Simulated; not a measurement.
Am2+, configuration [Rn] 5f6 6f1 (not the ground configuration).

Calculated with a radial shooting solver on a logarithmic mesh with Libxc functionals: scalar-relativistic Kohn-Sham, r2SCAN, spin-polarised, spherical densities, finite nucleus; open shells are filled with parallel spins first (spin-orbit coupling, left out, can overturn this in heavy ions); meta-GGA in the generalised Kohn-Sham scheme; Fermi nuclear charge, rms radius 5.9048 fm.

Energy parts (hartree):
total: -30368.7167
kinetic: 36163.3162
electron-nucleus: -77211.9054
Hartree: 11179.9036
exchange-correlation: -500.0312

Orbitals (lengths in bohr, moments of r in powers of bohr; <r^-3> diverges for s and p1/2):
orbital,occ.,eigenvalue (hartree),<1/r>,<r^2>,<r^-3>
1s up,1,-4614.272,130.0,0.0002390,-
1s down,1,-4614.272,130.0,0.0002390,-
2s up,1,-875.5605,30.69,0.003553,-
2s down,1,-875.5609,30.69,0.003553,-
2p up,3,-719.4911,25.17,0.003232,54530
2p down,3,-719.4912,25.17,0.003232,54530
3s up,1,-224.5439,11.29,0.02273,-
3s down,1,-224.5080,11.29,0.02273,-
3p up,3,-181.4058,9.747,0.02469,13420
3p down,3,-181.3682,9.748,0.02469,13430
3d up,5,-145.6190,8.997,0.02065,1443
3d down,5,-145.5906,8.998,0.02064,1444
4s up,1,-59.20237,4.932,0.1042,-
4s down,1,-59.18561,4.930,0.1042,-
4p up,3,-45.07762,4.311,0.1224,3592
4p down,3,-45.06696,4.309,0.1224,3589
4d up,5,-31.40195,3.891,0.1332,354.9
4d down,5,-31.38862,3.890,0.1332,354.5
4f up,7,-17.17320,3.547,0.1301,80.22
4f down,7,-17.14377,3.547,0.1300,80.18
5s up,1,-14.01614,2.232,0.4422,-
5s down,1,-13.91374,2.244,0.4388,-
5p up,3,-9.61524,1.921,0.5631,864.2
5p down,3,-9.47076,1.933,0.5581,878.3
5d up,5,-5.07795,1.607,0.7717,71.05
5d down,5,-4.89829,1.617,0.7668,72.33
5f up,6,-0.95603,1.075,1.819,8.052
5f down,0,-0.77755,1.054,1.959,7.802
6s up,1,-2.76387,0.9678,2.088,-
6s down,1,-2.61462,0.9473,2.165,-
6p up,3,-1.66880,0.7758,3.108,148.2
6p down,3,-1.56640,0.7547,3.243,137.1
6d up,0,-0.67210,0.5184,6.898,6.978
6d down,0,-0.59233,0.5171,6.906,6.882
6f up,1,-0.22503,0.2000,39.50,0.1821
7s up,0,-0.66795,0.3866,11.93,-
7s down,0,-0.57943,0.3940,12.09,-
7p up,0,-0.46259,0.2935,19.72,19.61

The highest occupied level is 6f up at -6.123 eV. The configuration is held as typed, so some empty levels lie below it. Spin moment in Bohr magnetons: 7.

Run time: the run behind this needed 0.31 s of wall time on one thread (processor not recorded).
